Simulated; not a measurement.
**Al7As7H20 rod of 2 cages (charge 0, multiplicity 1)**

All values below come from PBE-D3(BJ)/def2-SVP run with an electronic-structure code.

```
Item                                                          Result
--------------------------------------  ----------------------------
HOMO                                                        -5.89 eV
dipole moment                                                12.12 D
LUMO                                                        -2.42 eV
HOMO–LUMO gap                                                3.47 eV
vertical ionisation energy (Delta-SCF)                       7.77 eV
total energy                                          -17354.7349 Ha
cost                                    very roughly 60 core-minutes
```

```xyz
34

Al     2.1415    -0.8339    -0.8339
As     0.6306    -2.1202     0.6313
As     0.6306     0.6313    -2.1202
As     3.4248     0.7266     0.7266
Al    -0.7603    -3.7748    -0.7605
Al    -0.7603    -0.7605    -3.7748
Al    -0.8337    -0.8340     2.1430
Al    -0.8337     2.1430    -0.8340
Al     2.3010     2.3019     2.3019
As    -2.0367    -2.0373    -2.0373
As    -2.1188     0.6312     0.6312
As     0.7267     0.7263     3.4266
As     0.7267     3.4266     0.7263
Al    -3.7733    -0.7601    -0.7601
H      3.2536    -1.6428    -1.6428
H      1.5551    -2.9120     1.5548
H      1.5551     1.5548    -2.9120
H      4.4351    -0.0470     1.5688
H      4.4351     1.5688    -0.0470
H      0.3026    -4.5346    -1.6919
H     -1.6926    -4.5352     0.3011
H      0.3026    -1.6919    -4.5346
H     -1.6926     0.3011    -4.5352
H     -1.6435    -1.6427     3.2546
H     -1.6435     3.2546    -1.6427
H      3.2224     3.2230     3.2230
H     -2.9218    -2.9216    -2.9216
H     -2.9116     1.5548     1.5548
H     -0.0469     1.5678     4.4375
H      1.5699    -0.0472     4.4361
H     -0.0469     4.4375     1.5678
H      1.5699     4.4361    -0.0472
H     -4.5334     0.3023    -1.6918
H     -4.5334    -1.6918     0.3023
```
Charge 0, spin multiplicity 1.
